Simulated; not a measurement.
Results at the PBE0-D4/def2-TZVP geometry: size of the dipole moment (B3LYP/def2-TZVPP) 0.28 D; HOMO–LUMO gap (PBE0/def2-TZVPP) 8.68 eV; size of the dipole moment (PBE/def2-TZVPP) 0.23 D.

Which molecule gave them?
A. `N#CBCl`
B. `FB(F)Br`
C. `CN(C)B(N(C)C)N(C)C`
D. `C[Se]B(F)F`

B. The others give `C[Se]B(F)F`: 2.03, 7.29, 1.98; `N#CBCl`: 2.60, 6.50, 2.54; `CN(C)B(N(C)C)N(C)C`: 0.00, 6.68, 0.00.

B3LYP here is the variant with VWN-RPA as its local correlation; programs differ in this.

Wall-clock times of runs on species here: PBE0-D4/def2-TZVP vibrational analysis (3 runs), 24 s to 1.8 min each. They ran on 2 to 4 threads of Arm Neoverse N1 or Arm Neoverse V1 (where recorded). Some shared hosts; development build.
